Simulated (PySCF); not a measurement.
An unknown gives this computed stick spectrum. Level of theory: PySCF 2.14.0, density-fitted response routines, TDDFT B3LYP/def2-SVPD, vertical, gas phase, core orbitals frozen in the response. Geometries: PBE0-D3(BJ)/def2-SVP, one conformer each.

```json
{"state": "S1", "E (eV)": "4.99", "f": "0.0001"}
{"state": "S2", "E (eV)": "6.17", "f": "0.013"}
{"state": "S3", "E (eV)": "6.20", "f": "0.201"}
{"state": "S4", "E (eV)": "6.50", "f": "0.124"}
{"state": "S5", "E (eV)": "6.63", "f": "0.015"}
{"state": "S6", "E (eV)": "6.74", "f": "0.017"}
{"state": "S7", "E (eV)": "6.82", "f": "0.0024"}
{"state": "S8", "E (eV)": "7.14", "f": "0.433"}
{"state": "S9", "E (eV)": "7.27", "f": "0.0009"}
{"state": "S10", "E (eV)": "7.27", "f": "0.023"}
```

Triplets computed (Tamm–Dancoff): 4.22, 4.66, 4.78, 5.85 eV.

Question: Which candidate is it? All have the formula C5H9BO2.
A. `C=CC/C=C\B(O)O`
B. `C=C=CB(OC)OC`
C. `C[C@@H]1C/C1=C\B(O)O`
D. `CCC1=CC=[O+][BH2-]O1`

Answer: B. Its S1 lies at 4.99 eV; the nearest of the others has S1 at 5.39 eV. S1 is HOMO→LUMO (99%). Löwdin shares by element: HOMO carbon 79% or more, boron 4% (atoms not listed hold the other 16%); LUMO carbon 58% or more, boron 15% (atoms not listed hold the other 27%). At the same level the other candidates give, for their lowest levels:
- `C=CC/C=C\B(O)O`: 5.39 eV (f 0.031); 6.16 eV (f 0.320); 6.31 eV (f 0.005); 6.50 eV (f 0.003); 6.55 eV (f 0.002); T1 3.94 eV; HOMO -7.14, LUMO -0.97 eV
- `C[C@@H]1C/C1=C\B(O)O`: 5.62 eV (f 0.001); 6.20 eV (f 0.102); 6.34 eV (f 0.355); 6.61 eV (f 0.016); 7.13 eV (f 0.026); T1 4.00 eV; HOMO -7.42, LUMO -0.99 eV
- `CCC1=CC=[O+][BH2-]O1`: 3.68 eV (f 0.032); 4.99 eV (f 0.001); 5.42 eV (f 0.161); 6.09 eV (f 0.013); 6.26 eV (f 0.075); T1 2.83 eV; HOMO -6.82, LUMO -2.32 eV

The values belong to the conformer `[CH2:1]=[C:2]=[CH:3][B:4]([O:5][CH3:6])[O:7][CH3:8]`: C2–C3–B4–O5 -179°, C3–B4–O5–C6 0°, C3–B4–O7–C8 -179°.

Timing: 4 timed runs behind this (TDDFT B3LYP/def2-SVPD; inputs of 17 atoms) needed 1.9 to 8.5 min of wall time each, on one thread of various Arm Neoverse processors. The hosts were shared with other jobs, which can slow a run.
